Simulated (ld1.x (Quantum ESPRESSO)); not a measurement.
**Building the RRKJ potential for H (Z = 1) (PBEsol, non-relativistic).**

ld1.x (Quantum ESPRESSO) 7.5 input, shortened:

```
&input
   title='H', zed=1., rel=0, dft='PBESOL', iswitch=3,
   config='1s1 2p-2'
 /
 &inputp
   pseudotype=2, tm=.false., rho0=0.001, lloc=-1, rcloc=0.60,
   nlcc=.false.
 /
2
1S  1  0   1.00   0.00  0.75  0.75  0.0
2P  2  1  -2.00   0.20  0.75  0.75  0.0
 &test
   configts(1)='1s1'
 /
```

All-electron outer shells of the reference configuration (PBEsol, non-relativistic, ld1.x):

```
shell  level (eV)  outermost node (bohr)  outermost maximum (bohr)
   1s       -6.33                      –                      1.05
```

Task: Estimate the cutoffs (Ry, on a coarse ladder) from which the occupation-weighted sum of valence levels, in a spherical-Bessel basis at the reference potential, stays within 10 and 1 mRy of its value at 400 Ry.

Result: 230 Ry and 300 Ry.

Task: What does a ghost test show?

Result: No extra level below or beside the all-electron valence levels (s, p, d, f tested).

1 of 1 tests not solved or not reliable. Not counted: 1s0.5 (pseudo-atom not self-consistent, printed error +1.4 meV).

Time and hardware: the calculation behind this took 0.92 s of wall time on one thread (processor not recorded).
